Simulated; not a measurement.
Final energies of [stibine]+ in kcal/mol relative to the state "doublet", each level at its own relaxed geometry (unnamed code in def2-TZVP with def2 ECPs; correlated levels with the program's default frozen cores; the program runs unrestricted). A star marks a level that ends at another structure (bonds, symmetry or shape) than CCSD(T). An optimiser finds the nearest stationary point, so a lower structure may exist.

The multiplicity alone is fixed; the levels may sit in different spatial states of the open shells.

CCSD(T) started from a stationary point reached with PBE0/def2-TZVP with def2 ECPs, and so inherits that basin.

The structure taken as zero, at frozen-core CCSD(T)/def2-TZVP with def2 ECPs:

```xyz
4

Sb    -0.0014    -0.0063     0.3898
H     -1.0190    -1.2100    -0.1532
H     -0.5397     1.4910    -0.1079
H      1.5601    -0.2747    -0.1288
```
Charge +1, spin multiplicity 2.

```csv
state,ends at CCSD(T) as,PBE,r2SCAN,B3LYP (VWN5),PBE0,CCSD(T)
quartet,"lost two Sb–H; formed H–H (bonds at the end: 1 H–H, 1 H–Sb); an H2 unit (H–H 0.76 Å) sits side-on at Sb (C2v)",80.7*,49.9,52.3,52.6,51.6
doublet,bonds of the start (C3v),0.0,0.0,0.0,0.0,0.0
```

* quartet, PBE: separated H2Sb + H (closest contact H···H 3.6 Å, total charge +1) (Cs).

Frozen orbitals beyond the core potentials: 4. Spin–orbit coupling is left out, which matters for heavy atoms.
